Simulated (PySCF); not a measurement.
Input of a run (PBE0-D3(BJ)/def2-SVP geometry optimisation, gas phase (PySCF 2.14.0)), started from a GFN2-xTB structure with every atom displaced at random (by about 0.03 Å):
```
{"job": {"xc": "PBE0", "basis": "def2-SVP", "d3": "d3bj", "grid": 1, "maxiter": 40, "shake": 0.03, "kind": "geom"}, "charge": 0, "multiplicity": 1}
Ti     0.016340    -0.034660     0.625260
Cl    -0.183220     0.188730     2.784060
N      1.627050    -0.030890     0.007910
C      2.481500     0.868060    -0.876820
C      2.583180    -0.796330     0.840240
H      2.980580     1.616870    -0.324850
H      1.678670     1.380770    -1.486700
H      3.109800     0.315270    -1.541390
H      2.011190    -1.427740     1.587560
H      3.272300    -1.397820     0.296450
H      3.184880    -0.117220     1.525790
N     -0.822230     1.468090    -0.189280
C     -2.013470     1.537580    -1.179920
C     -0.628480     2.760190     0.413800
H     -2.884410     1.792710    -0.667880
H     -2.066380     0.553640    -1.562990
H     -1.714670     2.254130    -1.972040
H      0.240660     2.685090     1.107130
H     -0.335330     3.485240    -0.364760
H     -1.533880     3.144460     0.964120
N     -0.923760    -1.469370    -0.021980
C     -2.096580    -1.836800     0.646520
C     -0.285520    -2.587410    -0.712550
H     -2.883870    -2.152390    -0.056440
H     -2.472570    -0.899930     1.151330
H     -2.013580    -2.502610     1.457140
H      0.604490    -2.377950    -1.106550
H     -0.058570    -3.407550     0.107040
H     -0.993650    -3.054340    -1.419670
```

Output (energies in Eh, forces in Eh/bohr):
```
step   0  E = -1712.12137037  max force = 0.142742
step   1  E = -1712.18099002  max force = 0.020612
step   2  E = -1712.18544650  max force = 0.008932
step   3  E = -1712.18700712  max force = 0.006003
step   4  E = -1712.18792783  max force = 0.003944
step   5  E = -1712.18888416  max force = 0.004374
step   6  E = -1712.18931113  max force = 0.003878
step   7  E = -1712.18967143  max force = 0.002436
step   8  E = -1712.18986642  max force = 0.002392
step   9  E = -1712.19002133  max force = 0.002019
step  10  E = -1712.19013234  max force = 0.002020
step  11  E = -1712.19020339  max force = 0.000915
step  12  E = -1712.19023107  max force = 0.000633
step  13  E = -1712.19025319  max force = 0.000632
step  14  E = -1712.19026667  max force = 0.000705
step  15  E = -1712.19027512  max force = 0.000411
optimisation converged
```

Problem. Summarise the run.

Solution. The energy falls by 180.9 kJ/mol over 16 energy and gradient evaluations, the largest force component goes from 0.1427 to 4.1e-04 Eh/bohr, and the atoms move by 0.200 Å rms after alignment. The bond that changes most is Ti1–N3 (ends: titanium bonded to Cl and 3 N; nitrogen bonded to 2 C and Ti), which lengthens by 0.140 Å. Bonds longer at the end by more than 0.005 Å: 12 of 28; shorter: 12. Among the angles that change most is N3–C4–H7, from 100.5° to 110.2°. Among the dihedrals that turn most is Ti1–N21–C22–H26, from -87° to -117°. The energy never rose by more than 1e-6 Eh on the way. The first step brought 87 % of the lowering.

Problem. What are the final bond lengths?

Solution. Ti1–Cl2 2.270 Å, Ti1–N3 1.865 Å, Ti1–N12 1.865 Å, Ti1–N21 1.866 Å, N3–C4 1.435 Å, N3–C5 1.441 Å, C4–H6 1.108 Å, C4–H7 1.099 Å, C4–H8 1.108 Å, C5–H9 1.104 Å, C5–H10 1.108 Å, C5–H11 1.108 Å, N12–C13 1.434 Å, N12–C14 1.441 Å, C13–H15 1.108 Å, C13–H16 1.099 Å, C13–H17 1.108 Å, C14–H18 1.104 Å, C14–H19 1.108 Å, C14–H20 1.107 Å, N21–C22 1.442 Å, N21–C23 1.434 Å, C22–H24 1.108 Å, C22–H25 1.104 Å, C22–H26 1.108 Å, C23–H27 1.099 Å, C23–H28 1.108 Å, C23–H29 1.108 Å. Numbering counts from 1 in the input's order; the species is TiCl(NMe2)3, `C[N](C)[Ti]([Cl])([N](C)C)[N](C)C`.

The run used 265 basis functions and 124 SCF cycles in all. On 2 threads of an Intel Xeon at 2.50 GHz, shared host with 64 logical CPUs at a one-minute load of 58, this took 24 min wall, 49 min CPU and 2.1 GiB of memory at its peak.

Not checked by PBE0-D3(BJ)/def2-SVP frequencies.
